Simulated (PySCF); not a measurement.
## Exercise with solution: chemical shift, span and skew from a shielding tensor

Al2(mu-OMe)2(F)4 (C₂H₆Al₂F₄O₂), SMILES [Al]([F])([O]C)[F].[F][Al]([F])[O]C (of the two monomers; the molecule is their bridged dimer), neutral, multiplicity 1. Atoms are numbered in the order given.

```xyz
16

Al     0.0000     0.0000     1.3774
Al     0.0000     0.0000    -1.3774
O     -0.4560     1.1171     0.0000
C     -0.4719     2.5530     0.0000
H      0.0511     2.9205     0.8948
H     -1.5120     2.9093     0.0000
H      0.0511     2.9205    -0.8948
F      1.2430     0.6884     2.2389
F     -1.2430    -0.6884     2.2389
O      0.4560    -1.1171     0.0000
C      0.4719    -2.5530     0.0000
H     -0.0511    -2.9205    -0.8948
H     -0.0511    -2.9205     0.8948
H      1.5120    -2.9093     0.0000
F      1.2430     0.6884    -2.2389
F     -1.2430    -0.6884    -2.2389
```
Charge 0, spin multiplicity 1.

Geometry: r2SCAN-D4/def2-SVP. The isomer is the one that the SMILES or the coordinates give; other isomers of the formula were not compared. The values are those of a single conformer.

GIAO shieldings from KT2/pcSseg-1 (PySCF), non-relativistic, no solvent. The symmetric part of the tensor of F8 has the principal values 325.9, 358.0, 451.8 ppm. The same nucleus in CFCl3 has σ = 127.1 ppm at this level (PySCF, at its B3LYP-D3(BJ)/def2-TZVP geometry).

Question: Work out the isotropic shielding, the ¹⁹F shift against CFCl3, the span and the skew.

Answer: 
σ(iso) = (σ11 + σ22 + σ33)/3 = 378.6 ppm. δ = σ(ref) − σ(iso) = 127.1 − (378.6) = -251.5 ppm.
Span Ω = σ33 − σ11 = 125.9 ppm. Skew κ = 3(σ(iso) − σ22)/Ω = 0.49. Tumbling in solution averages the tensor to δ; in a static solid the shielding alone would spread this spin-1/2 line over Ω.
